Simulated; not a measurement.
Reactions of CH5ClGeO (`C[O][GeH2][Cl]`).

Computed with an electronic-structure code on PBE0-D4/def2-TZVP structures; ΔE is electronic, products minus reactants. CCSD(T)/CBS adds triple-zeta CCSD(T) − MP2 to the extrapolated MP2 energy (def2 sets, frozen cores). This one scheme is used for every species. Double bonds are as drawn, so ΔE can hold a change between cis and trans. DFT in def2-TZVPP. Open shells (•) are unrestricted, without spin–orbit coupling. Elements past krypton have def2 core potentials. For Ge, I outer-core shells are correlated without core-valence functions, which leaves a few kJ/mol of doubt a bond. Scalar relativity is left out up to krypton. Each species was taken in one conformer, which may not be the lowest.

| reaction | CCSD(T)/CBS(def2) (eV) |
| --- | --- |
| `C[O][GeH2][Cl]` + `F[Si](F)(Cl)S[SiH2]Cl` → `F[Si](F)(Cl)[S][GeH2][Cl]` + `CO[SiH2]Cl` | -0.71 |
| `C[O][GeH2][Cl]` + `CO[SiH](C#N)OC` → `C[O][GeH2][C]#N` + `CO[SiH](Cl)OC` | -0.16 |
| `C[O][GeH2][Cl]` → `[Cl][GeH2]`• + `C[O]`• | 4.21 |
| `C[O][GeH2][Cl]` + `OC(Cl)I` → `C[O][GeH2][I]` + `OC(Cl)Cl` | 0.00 |
| `C[O][GeH2][Cl]` → `C[O][Ge][Cl]` + H₂ | ? |
| `C[O][GeH2][Cl]` → `[Cl][GeH]` + CH₃OH | ? |
| `C[O][GeH2][Cl]` + `NC/N=C/S` → `S/C=[N]/[GeH2][Cl]` + `COCN` | 0.19 |

(1) Fill in the missing values. (An estimate is asked.)

Largest T1 diagnostic: 0.019, for `C[O]`•.

Results:

(1) The program gave: `C[O][GeH2][Cl]` → `C[O][Ge][Cl]` + H₂: +0.40 eV; `C[O][GeH2][Cl]` → `[Cl][GeH]` + CH₃OH: +1.45 eV.

Wall-clock times of runs on species here (2 to 14 atoms): PBE0-D4/def2-TZVPP single point (19 runs), 0.05 to 14 s each on 2 to 4 threads, plus one NVIDIA H100 GPU for 4 of the runs; PBE0-D4/def2-TZVP vibrational analysis (14 runs), 0.15 s to 6.6 min each on 2 to 4 threads. They ran on various AMD EPYC and Arm Neoverse processors (where recorded). Some hosts and some GPUs were shared, and the program was a development build.
